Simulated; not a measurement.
# Molecular dynamics of ClGe2H5O2

Input file:

```yaml
crystal:
  periodic: [false, false, false]
  atoms:
    - { symbol: Ge, position_ang: [-0.264067, -0.060368, 0.209112] }
    - { symbol: Ge, position_ang: [0.000682, 0.103847, 2.641099] }
    - { symbol: H, position_ang: [-1.389518, 0.061981, 3.324899] }
    - { symbol: H, position_ang: [0.861849, -1.100255, 3.100841] }
    - { symbol: H, position_ang: [0.729282, 1.431775, 2.965152] }
    - { symbol: Cl, position_ang: [1.737318, -0.142414, -0.760632] }
    - { symbol: O, position_ang: [-1.183691, 1.378688, -0.344215] }
    - { symbol: H, position_ang: [-1.48624, 1.263851, -1.268487] }
    - { symbol: O, position_ang: [-1.142463, -1.508483, -0.415609] }
    - { symbol: H, position_ang: [-0.516752, -2.125022, -0.846861] }
basis:
  gaussian: { orbitals: def2-SVP }
hamiltonian:
  xc: blyp
  dispersion: d4
md:
  timestep: 0.5
  n_steps: 150
  ensemble: nvt_langevin
  temperature: 50.0
  initial_velocities: maxwell_boltzmann
  seed: 106563
  friction: 0.02
```

Command:

```bash
$ dft run input.yaml --threads 4 --pin off --max-ram 5120MiB --backend cpu --events-out ev --progress --plain --runs-dir out
```

It starts from a relaxed structure.

Output, in part (one step line in 3, the closing report, with atoms numbered from 0):

```
md step     0: t =     0.00 fs  T =    45.0 K  F+E_penalty+E_count = -129718.35895019 eV  E_kin = 0.058167 eV  (29 SCF iters)
md step     3: t =     1.50 fs  T =    44.2 K  F+E_penalty+E_count = -129718.35604710 eV  E_kin = 0.057158 eV  (28 SCF iters)
md step     6: t =     3.00 fs  T =    48.0 K  F+E_penalty+E_count = -129718.34957991 eV  E_kin = 0.062028 eV  (29 SCF iters)
md step     9: t =     4.50 fs  T =    41.1 K  F+E_penalty+E_count = -129718.34264736 eV  E_kin = 0.053144 eV  (25 SCF iters)
md step    12: t =     6.00 fs  T =    38.2 K  F+E_penalty+E_count = -129718.33824115 eV  E_kin = 0.049343 eV  (24 SCF iters)
md step    15: t =     7.50 fs  T =    43.1 K  F+E_penalty+E_count = -129718.33757857 eV  E_kin = 0.055750 eV  (24 SCF iters)
md step    18: t =     9.00 fs  T =    51.7 K  F+E_penalty+E_count = -129718.33664358 eV  E_kin = 0.066797 eV  (29 SCF iters)
md step    21: t =    10.50 fs  T =    41.4 K  F+E_penalty+E_count = -129718.33063791 eV  E_kin = 0.053531 eV  (31 SCF iters)
md step    24: t =    12.00 fs  T =    37.8 K  F+E_penalty+E_count = -129718.32486975 eV  E_kin = 0.048854 eV  (24 SCF iters)
md step    27: t =    13.50 fs  T =    41.2 K  F+E_penalty+E_count = -129718.32750081 eV  E_kin = 0.053319 eV  (24 SCF iters)
md step    30: t =    15.00 fs  T =    51.8 K  F+E_penalty+E_count = -129718.33153264 eV  E_kin = 0.066939 eV  (29 SCF iters)
md step    33: t =    16.50 fs  T =    55.6 K  F+E_penalty+E_count = -129718.33436717 eV  E_kin = 0.071916 eV  (25 SCF iters)
md step    36: t =    18.00 fs  T =    51.6 K  F+E_penalty+E_count = -129718.33706773 eV  E_kin = 0.066678 eV  (29 SCF iters)
md step    39: t =    19.50 fs  T =    51.0 K  F+E_penalty+E_count = -129718.33305476 eV  E_kin = 0.065881 eV  (29 SCF iters)
md step    42: t =    21.00 fs  T =    49.4 K  F+E_penalty+E_count = -129718.32883020 eV  E_kin = 0.063817 eV  (29 SCF iters)
md step    45: t =    22.50 fs  T =    55.0 K  F+E_penalty+E_count = -129718.32892187 eV  E_kin = 0.071032 eV  (29 SCF iters)
md step    48: t =    24.00 fs  T =    44.8 K  F+E_penalty+E_count = -129718.32887107 eV  E_kin = 0.057878 eV  (29 SCF iters)
md step    51: t =    25.50 fs  T =    42.1 K  F+E_penalty+E_count = -129718.33146507 eV  E_kin = 0.054448 eV  (29 SCF iters)
md step    54: t =    27.00 fs  T =    46.2 K  F+E_penalty+E_count = -129718.32783194 eV  E_kin = 0.059769 eV  (29 SCF iters)
md step    57: t =    28.50 fs  T =    35.6 K  F+E_penalty+E_count = -129718.32291377 eV  E_kin = 0.045980 eV  (29 SCF iters)
md step    60: t =    30.00 fs  T =    33.2 K  F+E_penalty+E_count = -129718.31500724 eV  E_kin = 0.042878 eV  (29 SCF iters)
md step    63: t =    31.50 fs  T =    28.2 K  F+E_penalty+E_count = -129718.30947102 eV  E_kin = 0.036507 eV  (24 SCF iters)
md step    66: t =    33.00 fs  T =    34.6 K  F+E_penalty+E_count = -129718.31417205 eV  E_kin = 0.044773 eV  (30 SCF iters)
md step    69: t =    34.50 fs  T =    39.7 K  F+E_penalty+E_count = -129718.31820422 eV  E_kin = 0.051278 eV  (29 SCF iters)
md step    72: t =    36.00 fs  T =    34.6 K  F+E_penalty+E_count = -129718.31513489 eV  E_kin = 0.044714 eV  (29 SCF iters)
md step    75: t =    37.50 fs  T =    36.3 K  F+E_penalty+E_count = -129718.31282855 eV  E_kin = 0.046955 eV  (29 SCF iters)
md step    78: t =    39.00 fs  T =    41.0 K  F+E_penalty+E_count = -129718.30503091 eV  E_kin = 0.053022 eV  (28 SCF iters)
md step    81: t =    40.50 fs  T =    33.5 K  F+E_penalty+E_count = -129718.29770313 eV  E_kin = 0.043266 eV  (28 SCF iters)
md step    84: t =    42.00 fs  T =    41.6 K  F+E_penalty+E_count = -129718.30790320 eV  E_kin = 0.053744 eV  (28 SCF iters)
md step    87: t =    43.50 fs  T =    51.7 K  F+E_penalty+E_count = -129718.31261417 eV  E_kin = 0.066892 eV  (28 SCF iters)
md step    90: t =    45.00 fs  T =    36.1 K  F+E_penalty+E_count = -129718.29910182 eV  E_kin = 0.046719 eV  (29 SCF iters)
md step    93: t =    46.50 fs  T =    37.4 K  F+E_penalty+E_count = -129718.29718832 eV  E_kin = 0.048348 eV  (29 SCF iters)
md step    96: t =    48.00 fs  T =    39.4 K  F+E_penalty+E_count = -129718.29547521 eV  E_kin = 0.050987 eV  (28 SCF iters)
md step    99: t =    49.50 fs  T =    37.1 K  F+E_penalty+E_count = -129718.29712361 eV  E_kin = 0.048001 eV  (25 SCF iters)
md step   102: t =    51.00 fs  T =    48.0 K  F+E_penalty+E_count = -129718.30867160 eV  E_kin = 0.062011 eV  (30 SCF iters)
md step   105: t =    52.50 fs  T =    45.3 K  F+E_penalty+E_count = -129718.31332519 eV  E_kin = 0.058599 eV  (29 SCF iters)
md step   108: t =    54.00 fs  T =    40.0 K  F+E_penalty+E_count = -129718.30763908 eV  E_kin = 0.051765 eV  (29 SCF iters)
md step   111: t =    55.50 fs  T =    40.8 K  F+E_penalty+E_count = -129718.30826597 eV  E_kin = 0.052700 eV  (29 SCF iters)
md step   114: t =    57.00 fs  T =    45.3 K  F+E_penalty+E_count = -129718.31352705 eV  E_kin = 0.058528 eV  (29 SCF iters)
md step   117: t =    58.50 fs  T =    53.1 K  F+E_penalty+E_count = -129718.31700866 eV  E_kin = 0.068658 eV  (29 SCF iters)
md step   120: t =    60.00 fs  T =    59.9 K  F+E_penalty+E_count = -129718.32259347 eV  E_kin = 0.077427 eV  (28 SCF iters)
md step   123: t =    61.50 fs  T =    55.7 K  F+E_penalty+E_count = -129718.31945546 eV  E_kin = 0.071995 eV  (28 SCF iters)
md step   126: t =    63.00 fs  T =    45.5 K  F+E_penalty+E_count = -129718.30777493 eV  E_kin = 0.058818 eV  (28 SCF iters)
md step   129: t =    64.50 fs  T =    47.5 K  F+E_penalty+E_count = -129718.30402534 eV  E_kin = 0.061445 eV  (29 SCF iters)
md step   132: t =    66.00 fs  T =    44.2 K  F+E_penalty+E_count = -129718.30486084 eV  E_kin = 0.057195 eV  (29 SCF iters)
md step   135: t =    67.50 fs  T =    44.0 K  F+E_penalty+E_count = -129718.30271542 eV  E_kin = 0.056824 eV  (29 SCF iters)
md step   138: t =    69.00 fs  T =    38.8 K  F+E_penalty+E_count = -129718.29953668 eV  E_kin = 0.050095 eV  (29 SCF iters)
md step   141: t =    70.50 fs  T =    36.5 K  F+E_penalty+E_count = -129718.29668857 eV  E_kin = 0.047228 eV  (29 SCF iters)
md step   144: t =    72.00 fs  T =    36.2 K  F+E_penalty+E_count = -129718.29382179 eV  E_kin = 0.046764 eV  (25 SCF iters)
md step   147: t =    73.50 fs  T =    44.9 K  F+E_penalty+E_count = -129718.29989132 eV  E_kin = 0.058037 eV  (29 SCF iters)
md step   150: t =    75.00 fs  T =    42.4 K  F+E_penalty+E_count = -129718.30757784 eV  E_kin = 0.054846 eV  (31 SCF iters)
Total energy: -129718.30796158 eV, -4767.0598913610 hartree
Atom 0 at    -0.299485    -0.065294     0.189703 Å, force     0.102349     0.680737     0.420008 eV/Å
Atom 1 at    -0.023317     0.082666     2.645694 Å, force    -0.152206     0.449599    -0.293292 eV/Å
Atom 2 at    -1.431663     0.207151     3.281954 Å, force    -0.010402     0.027800     0.000332 eV/Å
Atom 3 at     0.682081    -1.142290     3.234529 Å, force     0.223933    -0.207091     0.040181 eV/Å
Atom 4 at     0.786282     1.403695     2.857143 Å, force    -0.071299    -0.235240     0.069043 eV/Å
Atom 5 at     1.705182    -0.125864    -0.815897 Å, force    -0.290516    -0.030487     0.046314 eV/Å
Atom 6 at    -1.176935     1.487460    -0.213110 Å, force     0.278098    -0.585195     0.063424 eV/Å
Atom 7 at    -1.619029     1.397121    -1.080615 Å, force    -0.049922     0.052180    -0.106464 eV/Å
Atom 8 at    -1.226001    -1.471455    -0.440134 Å, force    -0.024599     0.040982    -0.095781 eV/Å
Atom 9 at    -0.662999    -1.918352    -1.101123 Å, force    -0.005435    -0.193285    -0.143764 eV/Å
Dipole moment:    -0.095523    -0.185247     0.008446 e Å
```

The run went to its last step. The mean temperature of the second half is 13 % below the set value. A run of 0.075 ps of so small a system gives no equilibrium averages.

The same pairs are bonded in the first frame and the last. Pairs count as bonded within 1.25 times the sum of covalent radii (0.12 Å more for H–H).

Last frame:

```xyz
10
Properties=species:S:1:pos:R:3
Ge -0.299 -0.065 0.190
Ge -0.023 0.083 2.646
H -1.432 0.207 3.282
H 0.682 -1.142 3.235
H 0.786 1.404 2.857
Cl 1.705 -0.126 -0.816
O -1.177 1.488 -0.213
H -1.619 1.397 -1.081
O -1.226 -1.472 -0.440
H -0.663 -1.918 -1.101
```

The run took 3.9 min on 4 threads of Arm Neoverse V1, with other jobs on the host, peak memory 0.21 GiB.
